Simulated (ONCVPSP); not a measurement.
# What one change does to a pseudopotential (astatine, ONCV)

At (Z = 85), optimised norm-conserving Vanderbilt (ONCV), made with ONCVPSP 4.0.1 (PBEsol, fully relativistic). Core [Kr] 4d10 4f14, reference 5s2 5p6 5d10 6s1 6p6. Waves: 5s+6s: rc 1.35 bohr, ncon 4, nbas 7, qcut 11.7 1/bohr, 2 projectors; 5p+6p: rc 1.70 bohr, ncon 4, nbas 8, qcut 8 1/bohr, 2 projectors; 5d: rc 1.30 bohr, ncon 5, nbas 9, qcut 13.5 1/bohr, 1 projector. Local part: polynomial inside 0.90 bohr (lpopt 5, dvloc0 0 Ha). Core correction: Teter function fitted to the true core (icmod 2), fcfact 0.2.

Open shells are filled in proportion to 2j + 1.

Change: d: qcut 11.2.

Cutoffs: the cutoffs (Ha) at which the residual kinetic energy of the hardest occupied pseudo-wave falls to 1 and 0.1 mHa per electron; they do not see the model core or the augmentation charge, which bear on the density cutoff. Errors are all-electron minus pseudo energies relative to the spin-unpolarised reference configuration.

Q: What does the change do?

A: The potential gets softer (57 Ha and 70 Ha → 45 Ha and 54 Ha); the errors of the 4 common tests hardly move; neither file shows a bound ghost. The waves are optimised to have the least kinetic energy above qcut, so the cutoff follows it (qcut²/2 in Ha).

```csv
quantity,base,changed
"cutoff, loose",57 Ha,45 Ha
"cutoff, tight",70 Ha,54 Ha
loose cutoff by channel,"s 45 Ha, p 24 Ha, d 57 Ha","s 45 Ha, p 24 Ha, d 41 Ha"
bound ghosts,none,none
GHOST(+) flags under 300 eV,"s at 36.1 eV, p3/2 at 209.6 eV","s at 36.1 eV, p3/2 at 209.6 eV"
"error for 5s2 5p6 5d10 6s2 6p5, meV [ΔE -12.54 eV]",-0.3,-0.3
"error for 5s2 5p6 5d10 6s2 6p4, meV [ΔE -1.81 eV]",-0.2,-0.2
"error for 5s2 5p6 5d10 6s2 6p3, meV [ΔE 17.18 eV]",-0.8,-0.8
"error for 5s2 5p6 5d9 6s2 6p5, meV [ΔE 33.55 eV]",+4.1,+4.3
s: phases at 1.37 bohr within 0.05 rad from the reference energy up to (Ha; the scan ends near 5),1.2,1.2
p3/2: phases at 1.72 bohr within 0.05 rad from the reference energy up to (Ha; the scan ends near 5),to the end of the scan,to the end of the scan
p1/2: phases at 1.72 bohr within 0.05 rad from the reference energy up to (Ha; the scan ends near 5),to the end of the scan,to the end of the scan
d5/2: phases at 1.32 bohr within 0.05 rad from the reference energy up to (Ha; the scan ends near 5),3.5,3.3
d3/2: phases at 1.32 bohr within 0.05 rad from the reference energy up to (Ha; the scan ends near 5),3.4,3.2
"rms error of d²Exc/dni dnj with the model core, mHa",3.92,3.92
```

Time and hardware: two timed runs behind this needed 4.9 s of wall time each, on one thread (processor not recorded).
